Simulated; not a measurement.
The same path of CH₂BOSi (6 atoms, charge -1, multiplicity 1) was run 3 times with different band settings. Lost on the way: Si2–B4, B4–H6. Made: Si2–H6.

The calculation used RKS BLYP-D4/def2-SVP.

Relaxed end points:

```xyz
6
Properties=species:S:1:pos:R:3
O -1.128 -2.456 0.101
Si -0.608 -0.967 0.018
C 0.841 0.081 0.106
B -0.377 0.930 -0.148
H 1.924 0.298 0.231
H -0.652 2.114 -0.308
```

```xyz
6
Properties=species:S:1:pos:R:3
O -1.131 -1.963 0.050
Si -0.720 -0.446 -0.052
C 0.875 0.349 0.083
B 1.049 1.803 -0.044
H 1.758 -0.295 0.270
H -1.832 0.553 -0.307
```

Common settings: spring 5.0 eV/Å²; start path through a guess of the saddle point; force threshold 0.05 eV/Å; end points relaxed.

| run | movable images | climbing image | optimiser | iteration limit | largest step |
| --- | --- | --- | --- | --- | --- |
| 1 | 9 | yes | quadratic models (default) | 58 | default |
| 2 | 9 | yes | lbfgs | 60 | 0.5 Å |
| 3 | 4 | no | quadratic models (default) | 60 | default |

What does each run give, and how far can it be trusted?

Run 1: converged after 7 iterations, highest image 1.913 eV above the first end. A vibrational analysis at the climbing image gives one clearly imaginary mode, 647i cm⁻¹: a first-order saddle point.
Run 2: converged after 28 iterations, highest image 1.912 eV above the first end. Another band between the same ends (9 images) ends at a top of the same energy, where a vibrational analysis finds 1 clearly imaginary mode.
Run 3: converged after 7 iterations, highest image 1.824 eV above the first end. No image climbed, so the highest image needn't sit at the top of the path.
The orbitals stay closed-shell, which can raise the energy where a bond breaks towards radicals; this wasn't checked here. Limits of this set-up: an anion without diffuse functions, the dipole of an ion depends on the origin.

Wall time of the runs: BLYP-D4/def2-SVP relaxation (2 runs, 6 atoms), 12 to 25 s each; BLYP-D4/def2-SVP vibrational analysis, 30 s; BLYP-D4/def2-SVP path search (3 runs, 6 atoms), 46 s to 5.5 min each. They ran on one thread of Arm Neoverse V2. Launch command: `dft run input.yaml --threads 1 --pin off --max-ram 2048MiB --backend cpu --events-out ev --progress --plain --runs-dir out`. The times give a sense of scale, and aren't a controlled comparison. The hosts were shared, and the program was a development build.
